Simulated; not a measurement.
The first iterations of a band of AlCl2H3Si + H2 (9 atoms, charge 0, multiplicity 1).

All numbers below come from RKS B3LYP-D4/6-31G* in the program.

```json
{
  "movable images": "5",
  "climbing image": "yes",
  "spring": "5.0 eV/Å²",
  "optimiser": "quadratic models (default)",
  "start path": "through a guess of the saddle point",
  "force threshold": "0.05 eV/Å",
  "iteration limit": "60",
  "end points": "relaxed"
}
```

Initial state:

```xyz
9
Properties=species:S:1:pos:R:3
Al -0.462 1.060 -0.373
Si 1.456 -0.441 -0.387
Cl -1.952 0.978 -1.866
Cl -0.677 2.580 1.078
H -1.673 -1.166 1.382
H -2.289 -0.750 1.345
H 2.572 0.172 -1.160
H 1.928 -0.695 1.001
H 1.097 -1.738 -1.021
```

Final state:

```xyz
9
Properties=species:S:1:pos:R:3
Al -1.563 0.798 0.236
Si 1.311 -0.785 -0.136
Cl -1.733 0.802 -1.876
Cl -0.503 2.411 1.107
H -0.097 -0.560 0.362
H -2.517 -0.091 1.108
H 1.708 0.402 -0.919
H 2.139 -0.964 1.078
H 1.253 -2.013 -0.960
```

| iteration | highest image above the first end (eV) | largest band force component (eV/Å) |
| --- | --- | --- |
| 1 | 1.949 | 3.311 |
| 2 | 1.255 | 0.829 |

Question: Does the band converge within its limit, and where does its top end?

Answer: It converged. It ended after 8 iterations with the highest image 1.561 eV above the first end. A vibrational analysis at the climbing image gives one clearly imaginary mode, 1360i cm⁻¹: a first-order saddle point. The orbitals stay closed-shell, which can raise the energy where a bond breaks towards radicals; this wasn't checked here.

Run time: 100 s on 2 threads of Intel(R) Xeon(R) Platinum 8375C CPU @ 2.90GHz (Ice Lake), with other jobs on the host, peak memory 0.21 GiB.
